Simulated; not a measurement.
Program: an electronic-structure code. Geometries: PBE0-D4/def2-TZVP. ΔE: electronic, gas phase. CCSD(T)/CBS is the MP2 limit (def2-TZVPP, def2-QZVPP) plus CCSD(T) − MP2 in def2-TZVPP, frozen cores. DFT in def2-TZVPP. B3LYP here is the variant with VWN-RPA as its local correlation; programs differ in this. Each species was taken in one conformer, which may not be the lowest.

Reaction (substitution at a C–Si bond): `C=C[SiH](Cl)S[SiH2]Cl` + `O[SiH2][SiH3]` → `C=CO[SiH2][SiH3]` + `Cl[SiH2]S[SiH2]Cl`

```
   level  ΔE (kJ/mol)
  PBE-D4         69.8
 PBE0-D4         72.8
B3LYP-D4         69.4
     PBE         64.3
```

Task: What does CCSD(T)/CBS give? (Best estimate.)

Result: Computed: +79.7 kJ/mol. The listed levels differ from it by -9.9, -6.9, -10.3, -15.4 kJ/mol.

Largest T1 diagnostic among the species: 0.013.

The D4 term adds +8.7 kJ/mol with B3LYP and +5.1 kJ/mol with PBE0; it sums over pairs of atoms, weighted by their polarisabilities, and B3LYP, whose exchange is more repulsive, gets the larger term. In def2-TZVPP, CCSD(T) changes the Hartree–Fock value by +16.8 kJ/mol (the triples alone add +2.0 kJ/mol) and MP2 changes it by +24.6 kJ/mol. From PBE to PBE0 (25 % exact exchange), in def2-TZVPP and without D4, ΔE moves by +3.4 kJ/mol.

CCSD(T)/CBS has its own doubt, a few kJ/mol and more with outer-core shells, so smaller differences from it don't rank the levels.

Wall-clock times of runs on species here (9 to 13 atoms): PBE-D4/def2-TZVPP single point (4 runs), 2.2 to 5 s each on 2 to 4 threads, plus one NVIDIA H100 GPU for one of the runs; PBE0-D4/def2-TZVP vibrational analysis (2 runs), 80 s to 3.8 min each on 2 to 4 threads. They ran on AMD EPYC 7R13 or Arm Neoverse V1. The hosts and some GPUs were shared with other jobs. The program was a development build.
